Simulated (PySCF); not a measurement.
Isomers of C2H6OSi. Isolated molecules, 0 K electronic values unless said otherwise. One relaxed conformer stands for each flexible species; it need not be the lowest. Strings in code marks are SMILES.

Level of theory: B3LYP-D3(BJ)/def2-TZVP run with PySCF. B3LYP has the VWN-RPA correlation part, as in Gaussian. Delta-SCF ions had no search for a lower state. Excitations are Tamm–Dancoff values on a coarser integration grid. The basis has no diffuse functions, so Rydberg states are missing or too high.

```tsv
species	S1–T1 gap (TDA) (eV)	vertical ionisation energy (Delta-SCF) (eV)	S1 oscillator strength
`C[Si](C)=O`	?	?	?
`C=CO[SiH3]` (C–C–O–Si torsion 180°)	1.41	9.17	0.000
`C[C@@H]1O[SiH2]1`	1.14	9.56	0.081
`[SiH2]=C(C)O` (Si–C–O–H torsion 17°)	2.81	7.74	0.061
`O=CC[SiH3]` (O–C–C–Si torsion 97°)	0.60	9.84	0.002
`O/C=C/[SiH3]` (H–O–C–C torsion 0°)	?	9.22	0.002
```

Problem. Some entries are withheld; supply them.

Solution. 
- `C[Si](C)=O`, S1–T1 gap (TDA) (eV): 0.34
- `C[Si](C)=O`, vertical ionisation energy (Delta-SCF) (eV): 9.70
- `C[Si](C)=O`, S1 oscillator strength: 0.000
- `O/C=C/[SiH3]` (H–O–C–C torsion 0°), S1–T1 gap (TDA) (eV): 1.91
